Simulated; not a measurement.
The potassium ion K3+, configuration [Ne] 3p4 4f2 (not the ground configuration).

Method: scalar-relativistic Kohn-Sham, revPBE, spin-polarised, spherical densities, finite nucleus; open shells are filled with parallel spins first; Fermi nuclear charge, rms radius 3.4349 fm; computed with a radial shooting solver on a logarithmic mesh with Libxc functionals.

Energy parts (eV):
total: -16165.018
kinetic: 16265.960
electron-nucleus: -37518.988
Hartree: 5941.735
exchange-correlation: -853.726

Orbitals (lengths in bohr, moments of r in powers of bohr; <r^-3> diverges for s and p1/2; r(max) is where P^2 peaks):
orbital  occ.  eigenvalue (eV)   <r^-3>   r(max)      <r>
1s up       1        -3597.542        -  0.05300  0.08102
1s down     1        -3596.907        -  0.05300  0.08101
2s up       1        -424.2249        -   0.3174   0.3860
2s down     1        -423.6563        -   0.3176   0.3857
2p up       3        -351.3371    156.4   0.2619   0.3485
2p down     3        -350.4970    156.2   0.2622   0.3483
3s up       0         -93.1582        -    1.022    1.140
3s down     0         -88.6924        -    1.021    1.145
3p up       3         -74.6248    21.02    1.057    1.197
3p down     1         -70.2870    20.96    1.057    1.206
3d up       0         -47.5719    1.838    1.054    1.289
3d down     0         -43.7403    1.846    1.051    1.308
4f up       2         -13.9675  0.05832    3.205    3.572

The highest occupied level is 4f up at -13.967 eV. The configuration is held as typed, so some empty levels lie below it. The electron density at the nucleus is 5173 e/bohr^3 (large components only). Summed over all electrons, <r^2> = 36.77 bohr^2, which gives a Langevin (diamagnetic) susceptibility term of -29.1 x 10^-6 cm^3/mol. Spin moment in Bohr magnetons: 4. The density falls to 0.001 e/bohr^3 at r = 4.87 bohr. The spin density at the nucleus is -0.4202 e/bohr^3 (1s -0.5898, 2s 0.1696).

Timing: the run behind this took 0.13 s on one thread (processor not recorded).
